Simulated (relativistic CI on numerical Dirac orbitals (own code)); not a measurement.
Calculated at this level of theory: Dirac-Coulomb-Breit CI, KLI orbitals optimised for each configuration, QED by a radiative potential, unscaled Slater integrals (own radial code, finite nucleus).

Configuration list (outside the closed core [Ne]): 3s²3p⁶3d³, 3s²3p⁵3d⁴, 3s3p⁶3d⁴, 3s²3p⁶3d²4s, 3s²3p⁶3d²4p, 3s²3p⁶3d²4d, 3s²3p⁵3d³4s, 3s²3p⁶3d²4f, 3s²3p⁵3d³4p, 3s²3p⁶3d4s4p, 3s3p⁶3d³4s, 3s²3p⁶3d²5s, 3s²3p⁶3d²5p, 3s²3p⁶3d4p4d, 3s3p⁶3d³4p, 3s²3p⁶3d²5d, 3p⁶3d⁴4p, 3s²3p⁶3d²5f, 3s²3p⁶3d²6p, 3s²3p⁶3d²6f, 3p⁶3d⁵, 3p⁵3d⁶, 3p⁵3d⁵4s, 3s²3p⁶3d4s², 3s²3p⁶4s²4p, 3s²3p⁶4s²4d, 3s²3p⁶3d4s4d, 3s²3p⁶4s4p4d, 3s²3p⁶4s4d², 3s²3p⁵3d4s²4d, 3s²3p⁶3d4p², 3s²3p⁶4s4p², 3s²3p⁶4p³, 3s²3p⁶4p²4d, 3s²3p⁵3d4s4p², 3p⁶3d⁴4s, 3p⁵3d⁴4s², 3s3p⁶3d²4s², 3s3p⁶3d4s²4p, 3s3p⁶3d4s²4d. Double excitations out of closed p, d and f shells are left out; levels of such configurations are missing from the list, as are those of other unlisted configurations, and high levels can miss mixing partners. These lack a partner that the ground configuration has and come out too high: 3s²3p⁵3d³4p.

At this charge energies of transitions that change n are usually good to better than 1 %, and those within a shell (Δn = 0) to a few per cent.

Outline of the computed level scheme of Md LXXXI. Lowest level of each configuration: 3s²3p⁶3d³ ²D3/2 at 0.00 eV; 3s²3p⁵3d⁴ ²P°3/2 at 439.08 eV.

Some strong electric-dipole decays among the lowest 45 levels: 3s²3p⁵3d⁴ ²D°3/2 → 3s²3p⁶3d³ ²D3/2 (6.3e+12 s⁻¹); 3s²3p⁵3d⁴ ²F°5/2 → 3s²3p⁶3d³ ²D3/2 (5.7e+12 s⁻¹); 3s²3p⁵3d⁴ ⁴D°1/2 → 3s²3p⁶3d³ ²D3/2 (5.1e+12 s⁻¹); 3s²3p⁵3d⁴ ⁴F°7/2 → 3s²3p⁶3d³ ⁴F5/2 (1.2e+11 s⁻¹); 3s²3p⁵3d⁴ ⁴F°3/2 → 3s²3p⁶3d³ ⁴P3/2 (5.6e+10 s⁻¹); 3s²3p⁵3d⁴ ⁴F°3/2 → 3s²3p⁶3d³ ⁴P1/2 (4.8e+10 s⁻¹); 3s²3p⁵3d⁴ ⁶D°7/2 → 3s²3p⁶3d³ ⁴F5/2 (4.6e+10 s⁻¹); 3s²3p⁵3d⁴ ²P°3/2 → 3s²3p⁶3d³ ²D3/2 (3.8e+10 s⁻¹).

LS names give the leading component of a level, which can be under half, so a name can repeat, a term be missing and a line seem to break the LS rules.

Cost: the run behind this took 4.6 s of wall time on one thread of Intel Xeon Platinum 8375C (Ice Lake). The host was shared with other jobs.
